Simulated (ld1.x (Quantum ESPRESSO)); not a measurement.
## Pa: ultrasoft pseudisation with PW91, fully relativistic reference atom.

Input for ld1.x (Quantum ESPRESSO) 7.5:

```
&input
   title='Pa', zed=91., rel=2, dft='PW91', iswitch=3,
   config='[Rn] 5f2 6d2 7s1 7p0', rel_dist='average',
   nld=7, rlderiv=3.35, eminld=-5.0, emaxld=5.0, deld=0.02
 /
 &inputp
   pseudotype=3, tm=.true., lloc=-1, rcloc=1.50,
   nlcc=.true., rcore=1.10,
   which_augfun='PSQ', rmatch_augfun=1.10,
   file_pseudopw='Pa.UPF', file_wfcaegen='ae.wfc', file_wfcncgen='nc.wfc', file_beta='beta', file_chi='chi', file_wfcusgen='us.wfc'
 /
8
6S  1  0   2.00   0.00  1.90  2.10  0.0
7S  2  0   1.00   0.00  1.90  2.10  0.0
6P  2  1   6.00   0.00  2.40  3.10  0.0
7P  3  1   0.00   0.00  2.40  3.10  0.0
6D  3  2   2.00   0.00  2.35  2.70  0.0
6D  3  2   0.00   2.65  2.35  2.70  0.0
5F  4  3   2.00   0.00  1.20  1.65  0.0
5F  4  3   0.00   0.50  1.20  1.65  0.0
 &test
   configts(1)='5f2 6s2 6p6 6d2 7s1 7p0'
 /
```

Command:

```bash
ld1.x < Pa.in > Pa.out
```

Output (shortened: banner, matrices, multipoles, cross overlaps and the repeated all-electron block are left out):

```
Program LD1 v.7.5
 classical turning point too close to mesh           7           0          -1
 classical turning point too close to mesh           7           1           1
 classical turning point too close to mesh           7           1          -2
 state nlj           5           3   2.5000000000000000       not converged
 state nlj           5           3   3.5000000000000000       not converged
 state nlj           6           2   1.5000000000000000       not converged
 state nlj           6           2   2.5000000000000000       not converged
 state nlj           7           1   1.5000000000000000       not converged
 classical turning point too close to mesh           7           1           1
     --------------------------- All-electron run ----------------------------

     Pa
     dirac relativistic calculation

     atomic number is 91.00
     dft =PW91   lsd =0 sic =0 latt =0  beta=0.20 tr2=1.0E-14
     Exchange-correlation= PW91
                           (   1   4   2   2   0   0   0)
     mesh =1291 r(mesh) = 100.90107 a.u. xmin = -7.00 dx = 0.01250
     1 Ry =  13.60569312 eV, c = 137.03599908

     n l j   nl                  e(Ry)          e(Ha)          e(eV)
     Spin orbit split results
     1 0 0.5 1S 1( 2.00)     -8290.7321     -4145.3660   -112801.1564
     2 0 0.5 2S 1( 2.00)     -1541.8111      -770.9056    -20977.4093
     2 1 0.5 2P 1( 2.00)     -1485.8594      -742.9297    -20216.1477
     2 1 1.5 2P 1( 4.00)     -1219.1734      -609.5867    -16587.6993
     3 0 0.5 3S 1( 2.00)      -387.6086      -193.8043     -5273.6836
     3 1 0.5 3P 1( 2.00)      -362.2623      -181.1312     -4928.8298
     3 1 1.5 3P 1( 4.00)      -300.9940      -150.4970     -4095.2320
     4 0 0.5 4S 1( 2.00)       -97.9508       -48.9754     -1332.6890
     4 1 0.5 4P 1( 2.00)       -86.5857       -43.2929     -1178.0591
     4 1 1.5 4P 1( 4.00)       -70.7028       -35.3514      -961.9601
     3 2 1.5 3D 1( 4.00)      -260.8328      -130.4164     -3548.8109
     3 2 2.5 3D 1( 6.00)      -248.3384      -124.1692     -3378.8157
     5 0 0.5 5S 1( 2.00)       -21.5050       -10.7525      -292.5906
     5 1 0.5 5P 1( 2.00)       -17.1421        -8.5711      -233.2306
     5 1 1.5 5P 1( 4.00)       -13.4445        -6.7222      -182.9213
     4 2 1.5 4D 1( 4.00)       -52.5943       -26.2971      -715.5813
     4 2 2.5 4D 1( 6.00)       -49.6666       -24.8333      -675.7482
     6 0 0.5 6S 1( 2.00)        -3.2827        -1.6413       -44.6631
     5 2 1.5 5D 1( 4.00)        -7.0782        -3.5391       -96.3033
     5 2 2.5 5D 1( 6.00)        -6.5331        -3.2666       -88.8879
     4 3 2.5 4F 1( 6.00)       -25.8919       -12.9459      -352.2767
     4 3 3.5 4F 1( 8.00)       -25.1372       -12.5686      -342.0095
     6 1 0.5 6P 1( 2.00)        -2.0403        -1.0202       -27.7598
     6 1 1.5 6P 1( 4.00)        -1.4443        -0.7221       -19.6504
     5 3 2.5 5F 1( 0.86)        -0.1412        -0.0706        -1.9216
     5 3 3.5 5F 1( 1.14)        -0.0908        -0.0454        -1.2353
     6 2 1.5 6D 1( 0.80)        -0.1642        -0.0821        -2.2341
     6 2 2.5 6D 1( 1.20)        -0.1328        -0.0664        -1.8072
     7 0 0.5 7S 1( 1.00)        -0.2863        -0.1432        -3.8955
     7 1 0.5 7P 1( 0.00)        -0.1063        -0.0532        -1.4465
     7 1 1.5 7P 1( 0.00)        -0.0716        -0.0358        -0.9740
     Averaged results
     1 0     1S 1( 2.00)     -8290.7321     -4145.3660   -112801.1564
     2 0     2S 1( 2.00)     -1541.8111      -770.9056    -20977.4093
     2 1     2P 1( 6.00)     -1308.0688      -654.0344    -17797.1821
     3 0     3S 1( 2.00)      -387.6086      -193.8043     -5273.6836
     3 1     3P 1( 6.00)      -321.4168      -160.7084     -4373.0979
     4 0     4S 1( 2.00)       -97.9508       -48.9754     -1332.6890
     4 1     4P 1( 6.00)       -75.9971       -37.9985     -1033.9931
     3 2     3D 1(10.00)      -253.3361      -126.6681     -3446.8138
     5 0     5S 1( 2.00)       -21.5050       -10.7525      -292.5906
     5 1     5P 1( 6.00)       -14.6770        -7.3385      -199.6910
     4 2     4D 1(10.00)       -50.8376       -25.4188      -691.6814
     6 0     6S 1( 2.00)        -3.2827        -1.6413       -44.6631
     5 2     5D 1(10.00)        -6.7511        -3.3756       -91.8540
     4 3     4F 1(14.00)       -25.4606       -12.7303      -346.4097
     6 1     6P 1( 6.00)        -1.6430        -0.8215       -22.3535
     5 3     5F 1( 2.00)        -0.1124        -0.0562        -1.5294
     6 2     6D 1( 2.00)        -0.1454        -0.0727        -1.9779
     7 0     7S 1( 1.00)        -0.2863        -0.1432        -3.8955
     7 1     7P 1( 0.00)        -0.0832        -0.0416        -1.1315

     final scf error:  8.5E-15 reached in  41 iterations

     Etot =  -54608.401359 Ry,  -27304.200679 Ha, -742985.150823 eV

     Ekin =   66625.024517 Ry,   33312.512258 Ha,  906479.637887 eV
     Encl = -140706.083079 Ry,  -70353.041540 Ha,-1914403.786912 eV
     Eh   =   20415.544167 Ry,   10207.772083 Ha,  277767.628872 eV
     Exc  =    -942.886963 Ry,    -471.443482 Ha,  -12828.630669 eV

     normalization and overlap integrals

     s(1S/1S) =  1.000000  <r> =   0.0139  <r2> =    0.0003  r(max) =   0.0082
     s(2S/2S) =  1.000000  <r> =   0.0574  <r2> =    0.0040  r(max) =   0.0492
     s(2P/2P) =  1.000000  <r> =   0.0466  <r2> =    0.0028  r(max) =   0.0360
     s(2P/2P) =  1.000000  <r> =   0.0567  <r2> =    0.0039  r(max) =   0.0440
     s(3S/3S) =  1.000000  <r> =   0.1495  <r2> =    0.0257  r(max) =   0.1390
     s(3P/3P) =  1.000000  <r> =   0.1406  <r2> =    0.0232  r(max) =   0.1289
     s(3P/3P) =  1.000000  <r> =   0.1588  <r2> =    0.0293  r(max) =   0.1461
     s(4S/4S) =  1.000000  <r> =   0.3256  <r2> =    0.1198  r(max) =   0.3093
     s(4P/4P) =  1.000000  <r> =   0.3242  <r2> =    0.1198  r(max) =   0.3055
     s(4P/4P) =  1.000000  <r> =   0.3605  <r2> =    0.1477  r(max) =   0.3419
     s(3D/3D) =  1.000000  <r> =   0.1370  <r2> =    0.0220  r(max) =   0.1138
     s(3D/3D) =  1.000000  <r> =   0.1424  <r2> =    0.0237  r(max) =   0.1181
     s(5S/5S) =  1.000000  <r> =   0.6825  <r2> =    0.5208  r(max) =   0.6467
     s(5P/5P) =  1.000000  <r> =   0.7115  <r2> =    0.5686  r(max) =   0.6631
     s(5P/5P) =  1.000000  <r> =   0.7908  <r2> =    0.7019  r(max) =   0.7420
     s(4D/4D) =  1.000000  <r> =   0.3579  <r2> =    0.1476  r(max) =   0.3293
     s(4D/4D) =  1.000000  <r> =   0.3688  <r2> =    0.1566  r(max) =   0.3376
     s(6S/6S) =  1.000000  <r> =   1.5134  <r2> =    2.5596  r(max) =   1.3863
     s(5D/5D) =  1.000000  <r> =   0.8912  <r2> =    0.9025  r(max) =   0.7998
     s(5D/5D) =  1.000000  <r> =   0.9197  <r2> =    0.9612  r(max) =   0.8304
     s(4F/4F) =  1.000000  <r> =   0.3597  <r2> =    0.1518  r(max) =   0.2906
     s(4F/4F) =  1.000000  <r> =   0.3651  <r2> =    0.1563  r(max) =   0.2942
     s(6P/6P) =  1.000000  <r> =   1.7006  <r2> =    3.2541  r(max) =   1.5131
     s(6P/6P) =  1.000000  <r> =   1.9445  <r2> =    4.2651  r(max) =   1.7145
     s(5F/5F) =  1.000000  <r> =   1.6183  <r2> =    3.4262  r(max) =   1.1070
     s(5F/5F) =  1.000000  <r> =   1.7002  <r2> =    3.8762  r(max) =   1.1209
     s(6D/6D) =  1.000000  <r> =   3.3403  <r2> =   13.5100  r(max) =   2.4330
     s(6D/6D) =  1.000000  <r> =   3.5974  <r2> =   15.7883  r(max) =   2.5900
     s(7S/7S) =  1.000000  <r> =   4.2185  <r2> =   20.1910  r(max) =   3.5846
     s(7P/7P) =  1.000000  <r> =   5.7887  <r2> =   38.7054  r(max) =   4.6606
     s(7P/7P) =  1.000000  <r> =   6.8356  <r2> =   53.6879  r(max) =   5.4829

     ------------------------ End of All-electron run ------------------------

     --------------------- Generating US pseudopotential ---------------------

      Generating local potential from pseudized AE potential:
      Matching radius rcloc =   1.5000

      Local pseudo, rcloc= 1.513 Estimated cut-off energy=    10.90 Ry

      Computing core charge for nlcc:

       r > 1.11 : true rho core
       r < 1.11 : rho core = a sin(br)/r    a=  24.33  b=   2.39

      Integrated core pseudo-charge :  14.96

     Fully relativistic calculation: |psi|^2

     Wfc 6S LC norm =  0.99972438 SC norm =  0.00027560 missing  0.00000002

     Wfc 7S LC norm =  0.99996657 SC norm =  0.00003175 missing  0.00000168

     Wfc 6P LC norm =  0.99978259 SC norm =  0.00021737 missing  0.00000004

     Wfc 6P LC norm =  0.99983335 SC norm =  0.00016632 missing  0.00000033

     Wfc 7P LC norm =  0.99998352 SC norm =  0.00001616 missing  0.00000031

     Wfc 7P LC norm =  0.99998856 SC norm =  0.00000979 missing  0.00000165

     Wfc 6D LC norm =  0.99994289 SC norm =  0.00005706 missing  0.00000005

     Wfc 6D LC norm =  0.99995071 SC norm =  0.00004568 missing  0.00000362

     Wfc 5F LC norm =  0.99974345 SC norm =  0.00025655 missing  0.00000001

     Wfc 5F LC norm =  0.99975909 SC norm =  0.00024010 missing  0.00000081
      Wfc-us  6S rcutus= 2.094  Estimated cut-off energy=    12.20 Ry
      Wfc-us  7S rcutus= 2.094  Estimated cut-off energy=    22.99 Ry
      Wfc-us  6P rcutus= 3.124  Estimated cut-off energy=     9.10 Ry
      Wfc-us  6P rcutus= 3.124  Estimated cut-off energy=     8.84 Ry
      Wfc-us  7P rcutus= 3.124  Estimated cut-off energy=    16.96 Ry
      Wfc-us  7P rcutus= 3.124  Estimated cut-off energy=    16.33 Ry
      Wfc-us  6D rcutus= 2.689  Estimated cut-off energy=    15.50 Ry
      Wfc-us  6D rcutus= 2.689  Estimated cut-off energy=    15.40 Ry
      Wfc-us  6D rcutus= 2.689  Estimated cut-off energy=    27.62 Ry
      Wfc-us  6D rcutus= 2.689  Estimated cut-off energy=    26.90 Ry
      Wfc-us  5F rcutus= 1.631  Estimated cut-off energy=    58.80 Ry
      Wfc-us  5F rcutus= 1.631  Estimated cut-off energy=    58.68 Ry
      Wfc-us  5F rcutus= 1.631  Estimated cut-off energy=    61.74 Ry
      Wfc-us  5F rcutus= 1.631  Estimated cut-off energy=    61.19 Ry

     Q pseudized with Bessel functions
     Expected ecutrho=     445.2321 due to l1=  3   l2=  3

     ------------------- End of pseudopotential generation -------------------

 classical turning point too close to mesh           7           0          -1
 classical turning point too close to mesh           7           1           1
 classical turning point too close to mesh           7           1          -2
 state nlj           5           3   2.5000000000000000       not converged
 state nlj           5           3   3.5000000000000000       not converged
 state nlj           6           2   1.5000000000000000       not converged
 state nlj           6           2   2.5000000000000000       not converged
 state nlj           7           1   1.5000000000000000       not converged
 classical turning point too close to mesh           7           1           1
     Computing logarithmic derivative in   3.34648
     Message from routine run_pseudo:
     Warning: convergence not achieved
     Computing logarithmic derivative in   3.34648
     Computing the partial wave expansion
     R is outside the sphere for l=    0 j= 0.50
     R is outside the sphere for l=    0 j= 0.50
     R is outside the sphere for l=    1 j= 0.50
     R is outside the sphere for l=    1 j= 0.50
     R is outside the sphere for l=    1 j= 1.50
     R is outside the sphere for l=    1 j= 1.50
     R is outside the sphere for l=    2 j= 1.50
     R is outside the sphere for l=    2 j= 1.50
     R is outside the sphere for l=    2 j= 2.50
     R is outside the sphere for l=    2 j= 2.50
     R is outside the sphere for l=    3 j= 2.50
     R is outside the sphere for l=    3 j= 2.50
     R is outside the sphere for l=    3 j= 3.50
     R is outside the sphere for l=    3 j= 3.50

     ---------------------- Testing the pseudopotential ----------------------

     Pa
     dirac relativistic calculation

     atomic number is 91.00   valence charge is 13.00
     dft =PW91   lsd =0 sic =0 latt =0  beta=0.20 tr2=1.0E-14
     mesh =1291 r(mesh) = 100.90107 xmin = -7.00 dx = 0.01250

     n l  j  nl             e AE (Ry)       e PS (Ry)    De AE-PS (Ry)
     4 3 2.5 5F   1( 0.86)       -0.14123       -0.14121       -0.00002
     4 3 3.5 5F   1( 1.14)       -0.09079       -0.09079        0.00001
     1 0 0.5 6S   1( 2.00)       -3.28268       -3.28268       -0.00000
     2 1 0.5 6P   1( 2.00)       -2.04031       -2.04031       -0.00000
     2 1 1.5 6P   1( 4.00)       -1.44428       -1.44428       -0.00000
     3 2 1.5 6D   1( 0.80)       -0.16420       -0.16420       -0.00000
     3 2 2.5 6D   1( 1.20)       -0.13282       -0.13283        0.00000
     2 0 0.5 7S   1( 1.00)       -0.28631       -0.28631       -0.00000
     3 1 0.5 7P   1( 0.00)       -0.10631       -0.10631       -0.00000
     3 1 1.5 7P   1( 0.00)       -0.07159       -0.07159       -0.00000

     eps = 1.1E-13  iter =201

     Etot =  -54608.401359 Ry,  -27304.200679 Ha, -742985.150823 eV
     Etotps =  -117.106857 Ry,     -58.553429 Ha,   -1593.319960 eV

     Ekin =      28.425005 Ry,      14.212503 Ha,     386.741898 eV
     Encl =    -202.485980 Ry,    -101.242990 Ha,   -2754.962112 eV
     Ehrt =      72.761563 Ry,      36.380782 Ha,     989.971500 eV
     Ecxc =     -44.070018 Ry,     -22.035009 Ha,    -599.603140 eV
     (Ecc =     -29.459161 Ry,     -14.729580 Ha,    -400.812299 eV)
     Epseu=      28.262573 Ry,      14.131286 Ha,     384.531894 eV

     ---------------------- End of pseudopotential test ----------------------
```

A Bessel basis up to 400 Ry misses an occupied level by 0.04 Ry, so cutoffs and ghosts were not judged. Its overlap operator is not positive definite in a basis up to 400 Ry (lowest eigenvalue p1/2 -0.47, p3/2 -0.32, d3/2 -17.17), so the file is unfit for use: the generalised eigenproblem breaks down once the basis is large enough, and its test numbers describe a broken file.

Generation and configuration tests took about 11 s on one core of a shared server CPU.
